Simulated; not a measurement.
Spin states of InH, started from a rough parent molecule geometry. Each multiplicity (1, 3) was relaxed separately, from its own PBE0/def2-TZVP with def2 ECPs geometry; that of the singlet:

```xyz
2

In     0.5133     0.1755    -0.7492
H     -0.5133    -0.1755     0.7492
```

Charge 0. Energies are electronic, without zero-point terms. Runs at multiplicity 5 are not shown (unconverged, doubtful or too high), so this orders the listed states alone. The multiplicity alone is fixed; the spatial state is the one that the search reached.

Problem. Give the order of the spin states from frozen-core CCSD(T)/def2-TZVP with def2 ECPs (unrestricted).

Solution. Singlet < triplet. The singlet lies lowest; the triplet follows 47.0 kcal/mol above it.

```
state    ΔE (kcal/mol)  <S²> of the reference  point group     bonding  Hessian
-------  -------------  ---------------------  -----------  ----------  -------
singlet            0.0                   0.00          C∞v  same bonds  minimum
triplet           47.0                   2.02          C∞v  same bonds  minimum
```

- singlet: Bond lengths (Å): In1–H2 1.835.
- triplet: Bonds (Å): In1–H2 1.771.

Frozen orbitals beyond the core potentials: 4. Spin–orbit coupling is left out, which matters for heavy atoms.
